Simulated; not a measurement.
Reactions of C₄H₆F₂, SMILES `CC=C(F)CF`.

Program: an electronic-structure code. Geometries: PBE0-D4/def2-TZVP. ΔE: electronic, gas phase. CBS: MP2 limit from def2 TZ/QZ plus the TZ coupled-cluster correction, frozen cores. This one scheme is used for every species, atoms too. Double bonds are as drawn, so ΔE can hold a change between cis and trans. Functionals use def2-TZVPP. B3LYP here is the variant with VWN-RPA as its local correlation; programs differ in this. No spin–orbit coupling; open shells (•) take unrestricted orbitals. Spin–orbit coupling would lower the free atoms: a little for C, F. For Ge outer-core shells are correlated without core-valence functions, so the limit isn't a true one: a few kJ/mol of doubt a bond, and 10 to 20 or more in all where bonds break to atoms. Scalar relativity is left out up to krypton. One conformer a species, not always the lowest.

| reaction | PBE-D4 (kcal/mol) | B3LYP-D4 (kcal/mol) | B2PLYP (kcal/mol) | CCSD(T)/CBS(def2) (kcal/mol) |
| --- | --- | --- | --- | --- |
| `C/C=C(\F)CF` → `C/C(F)=C/CF` | -2.7 | -2.5 | -2.6 | -2.4 |
| `C/C=C(\F)CF` → `FC1(F)CCC1` | -6.9 | -3.3 | -4.8 | -7.3 |
| `C/C=C(\F)CF` + `BO` → `BO/C(F)=C/C` + `CF` | 8.1 | 8.0 | 8.8 | 10.1 |
| `C/C=C(\F)CF` + `F[Si](F)(F)S` → `CS[Si](F)(F)F` + `C=C(F)CF` | 4.3 | 4.1 | 4.9 | 4.7 |
| `C/C=C(\F)CF` → `C/C=C\F` + `[CH]F` | 94.4 | 90.5 | 90.3 | 90.6 |
| `C/C=C(\F)CF` + H₂ → `C/C=C/CF` + H–F | -18.3 | -19.2 | -20.8 | -22.7 |
| `C/C=C(\F)CF` + `[CH3][GeH2][F]` → `FC[CH2][GeH2][F]` + `C/C=C\F` | 3.6 | 3.7 | 3.7 | 3.1 |
| `C/C=C(\F)CF` → 4 C• + 2 F• + 6 H• | 1211.0 | 1174.1 | 1163.6 | 1172.2 |
| `C/C=C(\F)CF` → `C/C=C/C(F)F` | -5.6 | -6.0 | -6.6 | -6.9 |
| `C/C=C(\F)CF` → `C=C(F)CF` + `[CH2]` (triplet) | 108.1 | 104.6 | 104.1 | 106.2 |

Largest T1 diagnostic: 0.018, for `[CH]F`.

Wall times of runs on species here (2 to 12 atoms): PBE-D4/def2-TZVPP single point (18 runs), 0.1 to 4.2 s each; PBE0-D4/def2-TZVPP single point (18 runs), 0.05 to 5 s each; B3LYP-D4/def2-TZVPP single point (18 runs), 0.1 to 8 s each; PBE0-D4/def2-TZVP relaxation (18 runs), 0.15 to 37 s each; PBE0-D4/def2-TZVP vibrational analysis (15 runs), 0.15 s to 4.8 min each; CCSD(T)/def2-TZVPP single point (18 runs), 0.1 s to 8.4 min each. They ran on 2 to 4 threads of AMD EPYC 7R13 or Arm Neoverse V1 (where recorded). Some hosts were shared, and the program was a development build.
